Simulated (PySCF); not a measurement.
C$_{6}$H$_{9}$FO, singlet, geometry from GFN2-xTB; PySCF with CCSD/STO-3G.

This input is right and runs as meant.

PySCF was given this input:
```python
from pyscf import gto, scf, cc

mol = gto.M(
    atom='''
C     2.226637    0.910633    0.518307
C     1.084620    0.304703    0.250074
C     0.796749   -0.599825   -0.913205
C    -0.594963   -1.184003   -0.641043
O    -1.236344   -1.462833   -1.860075
C    -1.289654   -0.095549    0.192617
C    -0.172941    0.447181    1.078751
F    -0.404785    1.757068    1.445029
H     3.091529    0.788779   -0.110356
H     2.328743    1.563369    1.367853
H     0.744831   -0.024375   -1.840261
H     1.554710   -1.370884   -1.040438
H    -0.506350   -2.103953   -0.039906
H    -2.126103   -1.786536   -1.684893
H    -2.141390   -0.466934    0.761433
H    -1.625843    0.702173   -0.472841
H    -0.088996   -0.111420    2.021746
''',
    basis='sto-3g',
    charge=0,
    spin=0,
    verbose=4,
)

mf = scf.RHF(mol)
mf.kernel()

mycc = cc.CCSD(mf)
mycc.kernel()
print('E(CCSD) = %.10f' % mycc.e_tot)
mf.analyze()
```

It converges to -401.99903 Eh.

Edit:
```diff
 mf = scf.RHF(mol)
-mf.kernel()
```

Problem. What happens when this is run?

Solution. The SCF wasn't run ahead of the correlated step. The program accepts it and gives the same energy as the correct input, -401.99903 Eh, so here the slip does no harm.

Edit:
```diff
 mf = scf.RHF(mol)
+mf.max_cycle = 2
 mf.kernel()
```

Problem. Predict the outcome of the edited job.

Solution. The correlated step ran on an unconverged SCF. The SCF stops after 2 cycles with `SCF not converged.`, but the job carries on: CCSD converges on that reference and gives -401.99804 Eh instead of -401.99903 Eh.

Edit:
```diff
     atom='''
-C     2.226637    0.910633    0.518307
-C     1.084620    0.304703    0.250074
-C     0.796749   -0.599825   -0.913205
-C    -0.594963   -1.184003   -0.641043
-O    -1.236344   -1.462833   -1.860075
-C    -1.289654   -0.095549    0.192617
-C    -0.172941    0.447181    1.078751
-F    -0.404785    1.757068    1.445029
-H     3.091529    0.788779   -0.110356
-H     2.328743    1.563369    1.367853
-H     0.744831   -0.024375   -1.840261
-H     1.554710   -1.370884   -1.040438
-H    -0.506350   -2.103953   -0.039906
-H    -2.126103   -1.786536   -1.684893
-H    -2.141390   -0.466934    0.761433
-H    -1.625843    0.702173   -0.472841
-H    -0.088996   -0.111420    2.021746
+C     2.22663661    0.91063264    0.51830703
+C     1.08461958    0.30470280    0.25007391
+C     0.79674948   -0.59982499   -0.91320456
+C    -0.59496256   -1.18400321   -0.64104338
+O    -1.23634382   -1.46283348   -1.86007536
+C    -1.28965435   -0.09554853    0.19261701
+C    -0.17294078    0.44718065    1.07875122
+F    -0.40478526    1.75706800    1.44502880
+H     3.09152855    0.78877916   -0.11035641
+H     2.32874289    1.56336931    1.36785303
+H     0.74483065   -0.02437496   -1.84026090
+H     1,55471049   -1.37088405   -1.04043781
+H    -0.50635019   -2.10395283   -0.03990647
+H    -2.12610296   -1.78653614   -1.68489290
+H    -2.14139008   -0.46693361    0.76143298
+H    -1.62584332    0.70217280   -0.47284114
+H    -0.08899624   -0.11141997    2.02174611
 ''',
```

Problem. Predict the outcome of the edited job.

Solution. A coordinate of atom 12 has a decimal comma. PySCF takes the comma as a separator, so that hydrogen is placed far from the rest of the molecule. On this wrong geometry neither the SCF nor CCSD converges in 50 cycles: `CCSD not converged`.
